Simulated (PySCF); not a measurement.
# Computed structure and properties of Gd(P5)(CH3)2

System: Gd(P5)(CH3)2 (singlet in the valence; each metal's 4f electrons, 7 of them, lie in its core potential, out of spins and levels); start: displaced along the imaginary mode (C1). Method: PySCF 2.14.0, RKS TPSS, Gd lcecp-1-SVP with ECP53, P def2-SVP, C def2-SVP, H def2-SVP; non-relativistic Hamiltonian with scalar-relativistic core potentials where named; density fitting; no spin-orbit coupling.

Input of the relaxation:

```python
mol = gto.M(atom='''
Gd    -0.00384     0.00238    -1.06864
P      0.00388     1.81169     1.55565
P     -1.73608     0.55741     1.57829
P     -1.06758    -1.47379     1.60974
P      1.07171    -1.47432     1.61064
P      1.74259     0.55584     1.58164
C      1.92158     0.00392    -2.49229
H      1.77104     0.75952    -3.33045
H      2.92770     0.21550    -2.02593
H      2.00174    -1.01268    -3.00154
C     -1.91124     0.02079    -2.51725
H     -1.75077    -0.74761    -3.34323
H     -2.91716    -0.19560    -2.05165
H     -2.00055     1.02636    -3.04356''',
    basis={'Gd': 'lcecp-1-SVP', 'P': 'def2-SVP', 'C': 'def2-SVP', 'H': 'def2-SVP'},
    ecp={'Gd': 'lcecp-1-SVP'},
    charge=0, spin=0)
mf = dft.RKS(mol, xc='TPSS')
mf.grids.atom_grid = (50, 194)  # f atoms: unpruned, at least (60, 302)
mf = mf.density_fit()  # fitting sets: Gd AutoAux, P def2-universal-JKFIT, C def2-universal-JKFIT, H def2-universal-JKFIT
mf.conv_tol = 1e-08; mf.max_cycle = 55
mf.kernel(dm0)  # dm0: converged density of the start geometry
# quasi-Newton relaxation in Cartesian coordinates to a largest gradient under 0.00045 Eh/bohr, steps kept in the point group
```

Run from Python with OMP_NUM_THREADS=4; the lines above give its settings. Where DIIS fails, smearing, a level shift and second-order steps follow.
It took 9.2 min on 4 threads of Arm Neoverse V1, with other jobs on the host, from the converged density of the start.

Course of the relaxation:

| step | energy above end (eV) | largest force component within the symmetry (eV/Å) |
| --- | --- | --- |
| 0 | 0.1032 | 0.649 |
| 1 | 0.0535 | 0.045 |
| 2 | 0.0532 | 0.034 |
| 3 | 0.0530 | 0.027 |
| 4 | 0.0527 | 0.037 |
| 5 | 0.0525 | 0.033 |
| 6 | 0.0521 | 0.081 |
| 7 | 0.0514 | 0.095 |
| 38 | 0.0008 | 0.024 |
| 39 | 0.0005 | 0.023 |
| 40 | 0.0003 | 0.027 |
| 41 | 0.0002 | 0.023 |
| 42 | 0.0001 | 0.018 |
| 43 | 0.0000 | 0.013 |
(The steps between are left out.)

Relaxed geometry (C1):

```xyz
14

Gd   -0.0143   -0.6877   -1.1368
P    -0.0205    1.7213    0.9257
P    -1.7637    0.5170    1.2001
P    -1.0932   -1.4716    1.6549
P     1.0477   -1.4740    1.6545
P     1.7216    0.5143    1.2031
C     1.9459   -0.0441   -2.3664
H     1.5800    0.2625   -3.3743
H     2.6259    0.7531   -2.0150
H     2.5729   -0.9556   -2.5070
C    -1.9186    0.1298   -2.3470
H    -1.7411   -0.2280   -3.3903
H    -2.9228   -0.2245   -2.0415
H    -1.9668    1.2368   -2.3987
```

| contact | Å |
| --- | --- |
| Gd1–P5 (P5) | 3.088 |
| Gd1–C7 (CH3) | 2.402 |
| Gd1–C11 (CH3) | 2.400 |

On the finer grid (75, 302):

```json
{
  "HOMO": "-5.64 eV",
  "LUMO": "-3.72 eV",
  "Dipole about the centre of mass": "3.24 D",
  "Set of Mulliken populations of Gd1 outside the core potential": "s 2.39, p 6.29, d 1.37, f 0.03",
  "D3(BJ) dispersion energy (not in the energies)": "-0.988 eV"
}
```

```
atom  Mulliken (e)  Löwdin (e)  spin (e)
 Gd1          0.92        0.04      0.00
  P2         -0.08        0.07      0.00
  P3         -0.04        0.09      0.00
  P4         -0.11        0.05      0.00
  P5         -0.11        0.05      0.00
  P6         -0.04        0.09      0.00
  C7         -0.47       -0.34      0.00
  H8          0.06        0.05      0.00
  H9          0.08        0.05      0.00
 H10          0.05        0.05      0.00
 C11         -0.46       -0.34      0.00
 H12          0.05        0.04      0.00
 H13          0.07        0.05      0.00
 H14          0.08        0.05      0.00
```

The 4f levels lie in the core potential and are missing. Their spin isn't counted.

No frequency check is given here.

Taking off one P5 (charge -1, singlet; the rest: singlet) in vacuum, both parts rigid, costs 6.10 eV; the small basis without counterpoise inflates it. Most of it is the attraction of opposite charges; other ways to part are cheaper, and one spin state was tried for the rest.

Rigid scan of P5 along the line from its metal, all other atoms held (where the atom bridges, its other bond changes as well):

(distance to the ring centre (Å), energy (eV)): (2.25, 0.289), (2.35, 0.116), (2.45, 0.026), (2.55, 0.000), (2.65, 0.024), (2.75, 0.085), (2.95, 0.284), (3.25, 0.687), (3.65, 1.275), (4.15, 1.947)

Taking off one CH3 (charge -1, singlet; the rest: singlet) in vacuum, both parts rigid, costs 9.50 eV; the small basis without counterpoise inflates it. Most of it is the attraction of opposite charges; other ways to part are cheaper, and one spin state was tried for the rest.

Rigid scan of CH3 along the line from its metal, all other atoms held (where the atom bridges, its other bond changes as well):

distance to C7 (Å), energy (eV) and a bar:
```
     2.10      0.547 #######
     2.20      0.213 ###
     2.30      0.046 #
     2.40      0.000 
     2.50      0.038 
     2.60      0.134 ##
     2.80      0.427 ######
     3.10      0.960 ############
     3.50      1.640 #####################
     4.00      2.312 ##############################
```

One start shape was tried, so this needn't be the lowest isomer.

An lcecp potential fixes the number of 4f electrons, so in runs with it no electron can move into or out of that shell.
